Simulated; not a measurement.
Consider the redistribution: `C=N[SiH2][TeH]` + `C[NH][GeH3]` → `C=N[SiH2]NC` + `[GeH3][TeH]`.

Gas-phase electronic energies from the program, PBE0-D4/def2-TZVP geometries. CCSD(T)/CBS is the MP2 limit (def2-TZVPP, def2-QZVPP) plus CCSD(T) − MP2 in def2-TZVPP, frozen cores. DFT in def2-TZVPP. Elements past krypton have def2 core potentials. For Ge, Te outer-core shells are correlated without core-valence functions, which leaves a few kJ/mol of doubt a bond. Scalar relativity is left out up to krypton. Each species was taken in one conformer, which may not be the lowest.

CCSD(T)/CBS gives -12.8 kcal/mol.

Task: Another level gave -13.0 kcal/mol. Which?
A. CCSD(T)/def2-TZVPP
B. B2PLYP/def2-TZVPP
C. HF/def2-TZVPP
D. PBE-D4/def2-TZVPP

Result: A. CCSD(T)/def2-TZVPP -13.0, B2PLYP -14.0, PBE-D4 -12.0, HF/def2-TZVPP -16.4 kcal/mol.

Largest T1 diagnostic among the species: 0.013.

The D4 term adds +0.7 kcal/mol with B3LYP and +0.3 kcal/mol with PBE0; it sums over pairs of atoms, weighted by their polarisabilities, and B3LYP, whose exchange is more repulsive, gets the larger term. In def2-TZVPP, CCSD(T) changes the Hartree–Fock value by +3.3 kcal/mol (the triples alone add +0.7 kcal/mol) and MP2 changes it by +3.6 kcal/mol.

B3LYP here is the variant with VWN-RPA as its local correlation; programs differ in this.

CCSD(T)/CBS has its own doubt, a few kJ/mol and more with outer-core shells, so smaller differences from it don't rank the levels.

Wall times of runs on species here (6 to 13 atoms): PBE-D4/def2-TZVPP single point (4 runs), 1.8 to 3.6 s each; MP2/def2-QZVPP single point (4 runs), 11 to 35 s each; PBE0-D4/def2-TZVP relaxation (4 runs), 14 to 57 s each; CCSD(T)/def2-TZVPP single point (4 runs), 43 s to 3.1 min each. They ran on 2 to 4 threads of Arm Neoverse V2 or Intel Xeon Platinum 8259CL (where recorded). Some hosts were shared, and the program was a development build.
